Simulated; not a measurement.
Reactions of `[CH3][SbH][CH2]N`.

Isolated molecules relaxed with PBE0-D4/def2-TZVP; ΔE leaves out vibrations. CBS: MP2 limit from def2 TZ/QZ plus the TZ coupled-cluster correction, frozen cores. This one scheme is used for every species. Functionals use def2-TZVPP. Elements past krypton have def2 core potentials. For Sb outer-core shells are correlated without core-valence functions, which leaves a few kJ/mol of doubt a bond. One conformer a species, not always the lowest.

| reaction | ωB97X-V (eV) | CCSD(T)/CBS(def2) (eV) |
| --- | --- | --- |
| `[CH3][SbH][CH2]N` + H₂ → `[CH3][SbH2]` + CH₃NH₂ | -0.53 | -0.42 |
| `[CH3][SbH][CH2]N` + CH₃NH₂ → `CNCN` + `[CH3][SbH2]` | 0.08 | 0.21 |
| `[CH3][SbH][CH2]N` + `BO` → `BOCN` + `[CH3][SbH2]` | 0.13 | 0.29 |
| `[CH3][SbH][CH2]N` + `CO[SiH](O)C=O` → `N[CH2][SbH][CH]=O` + `CO[SiH](C)O` | -0.33 | -0.30 |
| `[CH3][SbH][CH2]N` + `CCNN` → `[CH3][SbH][NH2]` + `CCNCN` | -1.27 | -1.29 |
| `[CH3][SbH][CH2]N` + H₂ → `[CH3][SbH][CH3]` + NH₃ | -1.12 | -1.13 |

Largest T1 diagnostic: 0.015, for `N[CH2][SbH][CH]=O`.

Wall times of runs on species here: CCSD(T)/def2-TZVPP single point (15 runs), 0.1 s to 14 min each. They ran on 2 to 4 threads of various AMD EPYC and Arm Neoverse processors (where recorded), plus one NVIDIA H100 GPU for one of the runs. Some shared hosts and GPUs; development build.
